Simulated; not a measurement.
Reactions of CH₆OSSi (`C[SiH](O)S`).

Gas-phase electronic energies from the program, PBE0-D4/def2-TZVP geometries. CCSD(T)/CBS adds triple-zeta CCSD(T) − MP2 to the extrapolated MP2 energy (def2 sets, frozen cores). This one scheme is used for every species. DFT in def2-TZVPP. Each species was taken in one conformer, which may not be the lowest.

```tsv
reaction	MP2/CBS(def2) (kcal/mol)	ωB97X-V (kcal/mol)
`C[SiH](O)S` + HCl → `C[SiH](S)Cl` + H₂O	-1.5	0.4
`C[SiH](O)S` → `CS[SiH2]O`	15.7	15.3
`C[SiH](O)S` + H₂ → `C[SiH2]O` + H₂S	15.8	12.9
`C[SiH](O)S` + CH₃OH → `CO[SiH](C)O` + H₂S	-9.4	-10.3
`C[SiH](O)S` + H₂S → `C[SiH](S)S` + H₂O	7.5	10.0
`C[SiH](O)S` + NH₃ → `N[SiH](O)S` + CH₄	-14.9	-14.6
`C[SiH](O)S` + `C=O` → `C[SiH](S)C=O` + H₂O	27.9	28.0
`C[SiH](O)S` + H–F → `C[SiH](O)F` + H₂S	-18.8	-21.3
`C[SiH](O)S` → `O[SiH]` + CH₃SH	81.5	77.6
`C[SiH](O)S` → `[SiH3]OCS`	56.4	51.7
```

Give the CCSD(T)/CBS values in the same order. (Estimate.)

The program gave: -0.4, 15.6, 13.6, -10.1, 8.7, -14.5, 27.3, -20.2, 76.4, 53.9 kcal/mol.

Largest T1 diagnostic: 0.016, for `O[SiH]`.

Wall times of runs on species here: PBE0-D4/def2-TZVP vibrational analysis (19 runs), 0.15 s to 4 min each. They ran on 2 to 4 threads of various AMD EPYC, Arm Neoverse and Intel Xeon processors (where recorded). Some shared hosts; development build.
